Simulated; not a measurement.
I L, configuration 2s2 3d2 (not the ground configuration). Method: Dirac Kohn-Sham, PBE, spin-unpolarised, spherical densities, finite nucleus; open shells fill j = l - 1/2 first; Fermi nuclear charge, rms radius 4.75 fm; computed with a radial shooting solver on a logarithmic mesh with Libxc functionals.

Normalised radial functions P(r) = r R(r) (large component), r in bohr:

r	2s1/2	3d3/2	3d5/2
0.002688	0.7728	0.0003	0.0002
0.003336	0.9081	0.0006	0.0004
0.004107	1.0509	0.0010	0.0006
0.005056	1.2024	0.0017	0.0012
0.006225	1.3557	0.0029	0.0021
0.007665	1.5000	0.0050	0.0039
0.009437	1.6189	0.0086	0.0070
0.01162	1.6896	0.0149	0.0124
0.01431	1.6828	0.0256	0.0220
0.01761	1.5635	0.0438	0.0385
0.02169	1.2951	0.0742	0.0666
0.02691	0.8264	0.1265	0.1155
0.03314	0.1813	0.2074	0.1922
0.0408	-0.6273	0.3324	0.3121
0.05023	-1.5211	0.5176	0.4914
0.06185	-2.3651	0.7776	0.7455
0.07614	-2.9823	1.1159	1.0794
0.09375	-3.2096	1.5137	1.4761
0.1154	-2.9720	1.9162	1.8830
0.1421	-2.3444	2.2291	2.2069
0.175	-1.5417	2.3381	2.3317
0.2154	-0.8187	2.1593	2.1694
0.2674	-0.3233	1.6836	1.7050
0.3292	-0.0962	1.0877	1.1107
0.4053	-0.0196	0.5533	0.5701
0.499	-0.0025	0.2094	0.2179
0.6144	-0.0002	0.0550	0.0579

2s1/2: eigenvalue -9457.7 eV, 1 radial node at r = 0.0348 bohr, <r> = 0.108 bohr, 90 % of the charge inside 0.166 bohr. 3d3/2: eigenvalue -3845.9 eV, 0 radial nodes, <r> = 0.201 bohr, 90 % of the charge inside 0.305 bohr. 3d5/2 (empty): eigenvalue -3813.3 eV, 0 radial nodes, <r> = 0.204 bohr, 90 % of the charge inside 0.308 bohr.

The calculation behind this needed 0.02 s (wall time) on one thread (processor not recorded).
